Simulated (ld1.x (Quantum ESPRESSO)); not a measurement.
americium: variants of one TM potential

Base potential:

Am (Z = 95), norm-conserving Troullier–Martins (Kleinman–Bylander form), made with ld1.x (Quantum ESPRESSO) 7.5 (PBEsol, scalar-relativistic). Core [Rn], reference 5f7 6d0 7s1.5 7p0.5. Waves: 7p (bound): rc 3.55 bohr; 6d (bound, empty): rc 4.20 bohr; 5f (bound): rc 1.10 bohr; 7s (bound): rc 2.95 bohr. Local part: the s channel. Core correction: Bessel-smoothed model core inside 0.55 bohr.

Cutoffs, loose and tight: the cutoffs (Ry, on a coarse ladder) from which the occupation-weighted sum of valence levels, in a spherical-Bessel basis at the reference potential, stays within 10 and 1 mRy of its value at 400 Ry. They do not see the model core or the augmentation charge, which bear on the density cutoff. Test errors are all-electron minus pseudo excitation energies from the reference, over the configurations 5f7 6d0 7s2 7p0; 5f7 6d0 7s1 7p0; 5f7 6d0 7s0 7p0; 5f6 6d1 7s2 7p0; 5f7 6d0 7s1 7p1; 5f7 6d0 7s0 7p1; 5f7 6d0 7s0 7p2. A dash means not determined; rows that change the core or the reference have their own tests. The largest error is taken over the tests solved by every variant that gives reliable tests at all: 5f6 6d1 7s2 7p0; 5f7 6d0 7s0 7p0; 5f7 6d0 7s0 7p1; 5f7 6d0 7s0 7p2; 5f7 6d0 7s1 7p1.

```csv
change,outcome,"cutoff, loose","cutoff, tight",bound ghosts,largest test error (meV)
base,generated,160 Ry,200 Ry,none,-611
functional Wu–Cohen,generated,160 Ry,200 Ry,none,-609
wave 7s (bound): rc 2.95 bohr becomes 7s (bound): rc 2.62 bohr,generated,160 Ry,200 Ry,none,-528
"core [Xe] 4f14 5d10, valence charge 17; reference 5f7 6s2 6p6 6d1 7s1 7p0; waves now 6s (bound): rc 1.75 bohr; 6p (bound): rc 0.65 bohr; 6d (bound): rc 4.20 bohr; 5f (bound): rc 1.05 bohr; local potential all-electron potential smoothed inside 0.80 bohr (lloc = -1); core correction Bessel-smoothed model core, default radius (core density twice the valence density)",failed: run_pseudo: Errors in PS-KS equation,–,–,–,–
wave 6d (bound): rc 4.20 bohr becomes 6d (bound): rc 3.70 bohr,generated,160 Ry,200 Ry,none,-573
wave 7p (bound): rc 3.55 bohr becomes 7p (bound): rc 4.48 bohr,generated,160 Ry,200 Ry,none,-602
fully relativistic,generated,160 Ry,200 Ry,none,-639
core correction Bessel-smoothed model core inside 0.56 bohr,generated,160 Ry,200 Ry,none,-611
reference 5f7 6d0 7s0.5 7p0,generated,160 Ry,200 Ry,none,-632
wave 5f (bound): rc 1.10 bohr becomes 5f (bound): rc 1.60 bohr,generated,110 Ry,140 Ry,none,-586
wave 6d (bound): rc 4.20 bohr becomes 6d (bound): rc 4.76 bohr,generated,160 Ry,200 Ry,none,-670
```

(1) What comes out with this change to the base: all radii but the core radius scaled by about 1.11 (s 3.26, p 3.92, d 4.64, f 1.22 bohr)?

(2) What comes out with this change to the base: type PAW; waves now 7s (bound): rcut 2.55, rcutus 2.95 bohr; 7s channel at 0.05 Ry: rcut 2.55, rcutus 2.95 bohr; 7p (bound): rcut 3.10, rcutus 3.55 bohr; 7p channel at 1.2 Ry: rcut 3.10, rcutus 3.55 bohr; 6d (bound): rcut 3.65, rcutus 4.20 bohr; 6d channel at 2.7 Ry: rcut 3.65, rcutus 4.20 bohr; 5f (bound): rcut 0.95, rcutus 1.10 bohr; 5f channel at 0.45 Ry: rcut 0.95, rcutus 1.10 bohr; local potential all-electron potential smoothed inside 1.35 bohr (lloc = -1); augmentation PSQ, radius 0.70 bohr?

Answers

(1) outcome: generated; cutoff, loose: 160 Ry; cutoff, tight: 160 Ry; bound ghosts: none; largest test error (meV): -664.

(2) outcome: failed: new_paw_hamiltonian: negative rho. Cause: the spherical valence density built from the smooth waves and the augmentation charge turned negative at some radius.

Cost: 13 timed runs behind this (2 unconverged or failed) lasted 0.21 to 3 s of wall time each (median 2 s), on one thread (processor not recorded).
